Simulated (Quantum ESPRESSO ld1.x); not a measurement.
Th I, configuration [Rn] 6d2 7s2 (the NIST ground configuration). Calculated with ld1.x of Quantum ESPRESSO 7.5: non-relativistic Kohn-Sham, revPBE, spin-unpolarised, spherical densities, point nucleus; relativity is left out, which matters for an element this heavy.

Radial electron density D(r) = 4 pi r^2 rho(r):

r (bohr)   D(r) (e/bohr)
0.0009084          4.630
0.001251           8.256
0.001737           14.58
0.002392           24.58
0.003293           39.65
0.004572           60.78
0.006296           84.86
0.00874            106.7
0.01204            116.6
0.01671            112.3
0.02301            108.5
0.03194            128.3
0.04399            160.7
0.06058            161.5
0.08409            141.6
0.1158             157.0
0.1608             143.8
0.2214             103.0
0.3073             117.9
0.4232             80.68
0.5875             37.81
0.8091             32.42
1.114              15.59
1.547              8.513
2.13               5.428
2.957              2.024
4.072             0.9453
5.653             0.3926
7.785            0.07709
10.81           0.005484
14.88          0.0001055

D(r) has 4 maxima, at r = 0.0126, 0.0516, 0.130, 0.312 bohr, and minima at 0.0214, 0.0861, 0.229 bohr, inside which lie 1.91, 11.42, 30.77 electrons.

Cost: the calculation behind this took 1.1 s of wall time on one thread (processor not recorded).
